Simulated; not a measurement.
Values are calculated unless marked as measured or tabulated.
Species: neutral selenium. Configuration: [Ar] 3d10 4s2 4p3 5s1 (not the ground configuration). Code: a radial shooting solver on a logarithmic mesh with Libxc functionals. Model: scalar-relativistic Kohn-Sham, PBEsol, spin-polarised, spherical densities, point nucleus; open shells are filled with parallel spins first.

X-ray form factor f0, the Fourier transform of the density (f0(0) = 34):

sin(theta)/lambda (1/angstrom),f0 (electrons)
0.05,32.940
0.1,30.977
0.15,28.974
0.2,26.973
0.25,25.068
0.3,23.330
0.4,20.292
0.5,17.624
0.6,15.227
0.8,11.365
1,8.828
1.25,7.043
1.5,6.061
2,4.767

Cost: the run behind this took 0.28 s on one thread (processor not recorded).
